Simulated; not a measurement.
Reactions of `C[SiH](N)[AlH2]`.

Gas-phase electronic energies from the program, PBE0-D4/def2-TZVP geometries. CCSD(T)/CBS adds triple-zeta CCSD(T) − MP2 to the extrapolated MP2 energy (def2 sets, frozen cores). This one scheme is used for every species. DFT in def2-TZVPP. def2 core potentials past Kr. For Sb outer-core shells are correlated without core-valence functions, which leaves a few kJ/mol of doubt a bond. One conformer a species, not always the lowest.

```csv
reaction,r2SCAN-D4 (kcal/mol)
`C[SiH](N)[AlH2]` + `N#CN` → `C[SiH](N)NC#N` + `[AlH3]`,-21.5
`C[SiH](N)[AlH2]` + `O[BH][SbH2]` → `C[SiH]([AlH2])[SbH2]` + `NBO`,-35.9
`C[SiH](N)[AlH2]` + SiH₄ → `N[SiH]([AlH2])[SiH3]` + CH₄,-3.5
`C[SiH](N)[AlH2]` + `[SiH3]SCS` → `C[SiH](N)CS` + `[AlH2][S][SiH3]`,-48.0
`C[SiH](N)[AlH2]` + `O[SiH3]` → `C[SiH](N)O[SiH3]` + `[AlH3]`,-33.9
`C[SiH](N)[AlH2]` → `[NH2][AlH2]` + `C[SiH]`,44.0
`C[SiH](N)[AlH2]` + HCl → `C[SiH]([AlH2])Cl` + NH₃,-15.3
```

(1) Give the CCSD(T)/CBS values in the same order. (Estimate.)

Largest T1 diagnostic: 0.015, for `O[BH][SbH2]`.

Answers

(1) The program gave: -22.2, -33.3, -1.7, -47.6, -34.6, 40.1, -14.9 kcal/mol.

Wall times of runs on species here: PBE0-D4/def2-TZVP vibrational analysis (15 runs), 1.5 s to 4 min each. They ran on 2 to 4 threads of various AMD EPYC, Arm Neoverse and Intel Xeon processors (where recorded). Some shared hosts; development build.
